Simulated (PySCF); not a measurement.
C₅H₁₁NOSi₂.
Atom-mapped SMILES: `[CH2:1]=[CH:2][CH2:3][SiH2:4][C@@H:5]([C:6]#[N:7])[O:8][SiH3:9]` (hydrogens: H10, H11 on C1; H12 on C2; H13, H14 on C3; H15, H16 on Si4; H17 on C5; H18, H19, H20 on Si9)

Structure used (GFN2-xTB), in Å, numbered top down from 1:
```
atom  x, y, z in Å
C1    -2.4669   -1.4333    0.3788
C2    -2.3883   -0.2274    0.9127
C3    -2.0786    1.0125    0.1414
Si4   -0.2327    1.4797    0.3061
C5     0.8167   -0.0241   -0.2974
C6     0.4595   -0.4037   -1.6316
N7     0.1567   -0.6701   -2.7036
O8     2.1524    0.4250   -0.1999
Si9    3.5235   -0.4215   -0.4247
H10   -2.6791   -2.3075    0.9700
H11   -2.3289   -1.5922   -0.6786
H12   -2.5258   -0.0935    1.9779
H13   -2.6927    1.8365    0.5022
H14   -2.3151    0.8573   -0.9128
H15    0.1672    1.6989    1.6983
H16    0.1084    2.6285   -0.5322
H17    0.6639   -0.8985    0.3498
H18    3.6220   -0.9394   -1.7886
H19    4.4644    0.6388   -0.1082
H20    3.5680   -1.5552    0.5057
```

Computed at PBE0/pcSseg-1 (PySCF, non-relativistic), with Q(14N) = 0.02044 b, Q(17O) = −0.0256 b: N7, 14N (I = 1): χzz = -4.681 MHz, η = 0.255; O8, 17O (I = 5/2): χzz = -11.20 MHz, η = 0.359.

**Question.** Where would the pure quadrupole (NQR) lines of 14N at N7 fall for the rigid, isolated species?

**Answer.** From ν± = (3/4)|χ|(1 ± η/3) and ν0 = |χ|η/2: ν+ 3.809 MHz, ν− 3.212 MHz, ν0 0.597 MHz (nitrile nitrogen).

**Question.** Find the zero-field quadrupole resonance frequencies of 17O at O8.

**Answer.** From the eigenvalues of H = χ/[4I(2I − 1)] × [3Iz² − I(I + 1) + η(Ix² − Iy²)], steps between neighbouring levels, labelled as for η = 0: ±1/2↔±3/2 1.901 MHz, ±3/2↔±5/2 3.281 MHz (silyl ether oxygen).

In a crystal, neighbours and librations shift these lines. GFN2-xTB bond lengths can be off by several hundredths of an ångström, more for odd bonds, and the gradients follow them. These gradients aren't converged with respect to the basis.

One conformer stands for the species.

The PBE0/pcSseg-1 NMR shielding run behind this (20 atoms in its input) needed 55 s of wall time on one thread of Arm Neoverse V1, with a peak memory of 0.93 GiB. The host was shared, so the time is rough.
